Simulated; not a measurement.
Task: Spin polarisation of the 5f7 shell in Cm. Start: [Rn] 5f(up 3.5, down 3.5) 6d(up 0.5, down 0.5) 7s2; electrons of 5f are moved from spin down to spin up, other shells keep equal spins. All-electron calculation, scalar-relativistic Kohn-Sham, PBE, spin-polarised, spherical densities, point nucleus. Program: a radial shooting solver on a logarithmic mesh with Libxc functionals. Estimate the energy gained and the exchange splitting at a moment of 7 Bohr magnetons.

Result: At moment 7 the spin-polarisation energy is -7.058 eV and the 5f exchange splitting 4.037 eV, that is 0.577 eV per Bohr magneton; E = -I m^2/4 would give I = 0.576 eV.

Of two timed runs behind this, the shorter needed 0.43 s of wall time and the longer 0.44 s, on one thread (processor not recorded).
